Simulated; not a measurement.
Reactions of F2H4N2Zr, SMILES `[NH2][Zr]([NH2])([F])[F]`.

Isolated molecules relaxed with PBE0-D4/def2-TZVP; ΔE leaves out vibrations. CCSD(T)/CBS adds triple-zeta CCSD(T) − MP2 to the extrapolated MP2 energy (def2 sets, frozen cores). This one scheme is used for every species. DFT in def2-TZVPP. def2 core potentials past Kr. For I, Zr outer-core shells are correlated without core-valence functions, which leaves a few kJ/mol of doubt a bond. Each species was taken in one conformer, which may not be the lowest.

| reaction | CCSD(T)/CBS(def2) (eV) |
| --- | --- |
| `[NH2][Zr]([NH2])([F])[F]` + H₂O → `[NH2][Zr]([OH])([F])[F]` + NH₃ | -0.71 |
| `[NH2][Zr]([NH2])([F])[F]` + NH₃ → `[NH2][Zr]([NH2])([NH2])[F]` + H–F | ? |
| `[NH2][Zr]([NH2])([F])[F]` + H–F → `[NH2][Zr]([F])([F])[F]` + NH₃ | -1.16 |
| `[NH2][Zr]([NH2])([F])[F]` + CH₄ → `[CH3][Zr]([NH2])([F])[F]` + NH₃ | 1.10 |
| `[NH2][Zr]([NH2])([F])[F]` + HI → `[NH2][Zr]([NH2])([F])[I]` + H–F | 0.09 |

**Question.** Fill in the missing values. (Best estimate.)

**Answer.** Computed: `[NH2][Zr]([NH2])([F])[F]` + NH₃ → `[NH2][Zr]([NH2])([NH2])[F]` + H–F: +1.18 eV.

Largest T1 diagnostic: 0.017, for `[NH2][Zr]([F])([F])[F]`.

Wall times of runs on species here (2 to 11 atoms): PBE0-D4/def2-TZVPP single point (11 runs), 0.15 to 11 s each; PBE0-D4/def2-TZVP vibrational analysis (10 runs), 0.8 s to 2.3 min each. They ran on 2 to 4 threads of various AMD EPYC and Arm Neoverse processors (where recorded). Some hosts were shared, so the times are rough. The program was a development build.
